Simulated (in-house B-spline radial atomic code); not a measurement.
Whole-atom quantities along the 12-electron series, configuration [Ne] 3s2. Breit and QED terms are first order and not part of the total energy; the density at the nucleus is averaged over the nuclear charge. Computed with a radial B-spline atomic code at the basis-set limit: Dirac-Hartree-Fock, average of the configuration, finite nuclei.

```
  ion    Z  E/Z² (Eh)  Σ<r²> (bohr²)  n(0)/Z³ (bohr⁻³)  Lamb diamagnetic shielding (ppm)  repulsion over attraction  Breit energy (eV)  self-energy (eV)  vacuum polarisation (eV)  Dirac less non-relativistic energy (Eh)
Ac77+   89    -2.2264       0.077373            6.0576                           8184.47                   0.025198             665.41            783.47                   -178.94                                 -1832.11
Th78+   90          ?              ?                 ?                                 ?                          ?                  ?                 ?                         ?                                        ?
Pa79+   91     -2.243       0.072848            6.6513                           8493.63                   0.024506             718.32            860.05                    -202.8                                 -2032.36
 U80+   92          ?              ?                 ?                                 ?                          ?                  ?                 ?                         ?                                        ?
Np81+   93    -2.2602       0.068627            7.3087                            8816.6                   0.023834             774.62            943.68                   -229.79                                 -2251.19
Pu82+   94     -2.269       0.066625            7.5667                           8982.65                   0.023508             804.04            988.37                   -244.29                                  -2367.4
Am83+   95    -2.2781       0.064686            7.9499                           9153.75                   0.023185             834.46           1035.11                   -260.07                                 -2489.58
Cm84+   96    -2.2874       0.062807            8.4468                           9330.05                   0.022863             865.93           1083.97                   -277.19                                 -2617.92
Bk85+   97          ?              ?                 ?                                 ?                          ?                  ?                 ?                         ?                                        ?
Cf86+   98    -2.3065       0.059232            9.3477                           9694.27                   0.022236             931.77           1188.25                   -314.27                                 -2890.89
Es87+   99    -2.3164       0.057528            9.8502                           9883.69                   0.021929             966.29           1243.87                   -334.72                                 -3036.71
Fm88+  100    -2.3265       0.055878            10.352                           10077.9                   0.021625             1001.9              1302                   -356.42                                 -3188.83
Md89+  101    -2.3368       0.054278            10.922                           10277.9                   0.021325            1038.69           1362.83                   -379.72                                 -3348.05
No90+  102    -2.3474       0.052726             11.53                           10483.6                   0.021027            1076.69           1426.51                   -404.62                                 -3514.45
Lr91+  103    -2.3581       0.051223            12.118                           10694.6                   0.020734            1115.88           1493.23                   -430.97                                 -3687.83
Rf92+  104    -2.3692       0.049762            12.809                           10912.8                   0.020443            1156.44           1563.28                   -459.42                                 -3869.52
Db93+  105    -2.3806       0.048344            13.547                           11137.6                   0.020155            1198.36           1636.93                   -489.86                                 -4059.42
Sg94+  106    -2.3923       0.046967            14.338                           11369.7                   0.019869            1241.69           1714.48                   -522.47                                 -4257.91
Bh95+  107    -2.4042        0.04563            15.185                           11609.3                   0.019585            1286.51           1796.26                    -557.4                                 -4465.41
```

Fill in the row of Th78+.

E/Z² (Eh): -2.2346; Σ<r²> (bohr²): 0.075073; n(0)/Z³ (bohr⁻³): 6.2864; Lamb diamagnetic shielding (ppm): 8336.85; repulsion over attraction: 0.024851; Breit energy (eV): 691.41; self-energy (eV): 820.91; vacuum polarisation (eV): -190.35; Dirac less non-relativistic energy (Eh): -1929.64.

Fill in the row of U80+.

E/Z² (Eh): -2.2515; Σ<r²> (bohr²): 0.070704; n(0)/Z³ (bohr⁻³): 6.8785; Lamb diamagnetic shielding (ppm): 8652.39; repulsion over attraction: 0.02417; Breit energy (eV): 745.97; self-energy (eV): 900.9; vacuum polarisation (eV): -215.61; Dirac less non-relativistic energy (Eh): -2138.75.

Fill in the row of Bk85+.

E/Z² (Eh): -2.2969; Σ<r²> (bohr²): 0.06099; n(0)/Z³ (bohr⁻³): 8.8971; Lamb diamagnetic shielding (ppm): 9509.99; repulsion over attraction: 0.022547; Breit energy (eV): 898.34; self-energy (eV): 1134.99; vacuum polarisation (eV): -295.18; Dirac less non-relativistic energy (Eh): -2751.5.

With what power of Z does the column «vacuum polarisation (eV)» change over this range?

A fit of the logarithm of its size against log Z from Z = 89 to 107 has slope 6.16.

Cost: 38 timed runs behind this needed 0.02 to 0.62 s of wall time each (median 0.15 s), on one thread (processor not recorded).
